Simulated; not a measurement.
input.yaml

```yaml
crystal:
  periodic: [false, false, false]
  atoms:
    - { symbol: B, position_ang: [0.02798, 0.327023, 0.282332] }
    - { symbol: "N", position_ang: [0.008622, -0.132609, 1.789442] }
    - { symbol: H, position_ang: [-0.705436, -0.803361, 2.057492] }
    - { symbol: H, position_ang: [0.89797, -0.403517, 2.199571] }
    - { symbol: H, position_ang: [1.111219, 0.281928, -0.235144] }
    - { symbol: H, position_ang: [-0.910523, -0.094252, -0.347082] }
    - { symbol: O, position_ang: [-0.274966, 1.844898, 0.755359] }
    - { symbol: C, position_ang: [-1.470982, 2.491838, 0.325805] }
    - { symbol: H, position_ang: [-2.346582, 1.83887, 0.436306] }
    - { symbol: H, position_ang: [-1.609761, 3.402349, 0.917303] }
    - { symbol: H, position_ang: [-1.365302, 2.762082, -0.728842] }
    - { symbol: H, position_ang: [-0.300739, 1.200351, 1.743658] }
basis:
  gaussian: { orbitals: "6-31G*" }
hamiltonian:
  xc: b3lyp
phonons: {}
```

Command:

```bash
$ dft run input.yaml --threads 1 --pin off --max-ram 2048MiB --backend cpu --events-out ev --progress --plain --runs-dir out
```

Hardware: 1 thread of AMD EPYC 7R43 64-Core Processor (Zen 3) (shared host).

Roughly how long does this run take, and how much memory?

2.7 min, with a peak of 0.15 GiB, for 0 ionic steps.
